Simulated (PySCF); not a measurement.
Which level of theory gave which numbers?

Ga(TeMe2)Et3, C₈H₂₁GaTe.
SMILES: `C[CH2][Ga]([CH2]C)([CH2]C)<-[Te](C)C`

The closed-shell ground state was solved 3 times with PySCF (density fitting, gas phase), always in the pcSseg-1 (pcSseg-2 on Ga, def2-TZVP on Te) basis (354 functions), with these functionals: B3LYP, PBE and PBE0. The structure is a single PBE0-D3(BJ)/def2-SVP conformer in the gas phase; no vibrational or solvent corrections. Atoms past krypton carry effective core potentials; spin–orbit coupling is left out.

```csv
row,total energy (Eh),HOMO (eV),LUMO (eV),dipole (D)
P,-2509.7289,-6.33,-0.92,3.50
Q,-2509.6157,-5.14,-1.74,3.40
R,-2510.5310,-6.12,-1.13,3.44
```

Problem. Which functional belongs to which row?

Solution. P = PBE0, Q = PBE, R = B3LYP. By rising HOMO–LUMO gap: PBE (GGA) 3.40 eV; B3LYP (global hybrid, 20 % exact exchange) 4.99 eV; PBE0 (global hybrid, 25 % exact exchange) 5.41 eV. Total energies of different functionals aren't bounds to one another; each is stationary for its own functional.

Time and hardware: 3 timed runs behind this (inputs of 31 atoms) took 53 to 70 s of wall time each, on 2 threads of AMD EPYC 9R45. The hosts were shared, so the times are rough.
